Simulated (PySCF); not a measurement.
## Md (mendelevium, neutral) across methods

[Rn] 5f12 7s2 7p1, one real determinant (an excited configuration). Computed with PySCF 2.14 in cc-pVDZ-X2C (9s8p6d4f1g, 100 functions), with the spin-free X2C one-electron Hamiltonian (Gaussian nucleus).

```
method   E (hartree)  mean ε 7s α (eV)  mean ε 7s β (eV)  mean ε 7p α (eV)  Σ⟨r²⟩ (bohr²)   ⟨S²⟩
   UHF  -35635.18714            -8.634            -7.594            -4.205          106.8  3.902
r2SCAN     -35645.27            -6.392            -6.054            -2.482          104.1  3.841
   PBE     -35646.96            -6.379            -5.973            -2.315          104.1  3.776
   LDA     -35626.25            -6.618            -6.232            -2.272          103.8  3.760
```

Estimate the same row for PBE0.

E (hartree) = -35645.62; mean ε 7s α (eV) = -7.106; mean ε 7s β (eV) = -6.581; mean ε 7p α (eV) = -2.870; Σ⟨r²⟩ (bohr²) = 104.2; ⟨S²⟩ = 3.790.

⟨L²⟩ = 26.13 against 42 for a pure I term, so this real determinant mixes terms. Spin-orbit coupling, absent here, splits the open shell strongly.
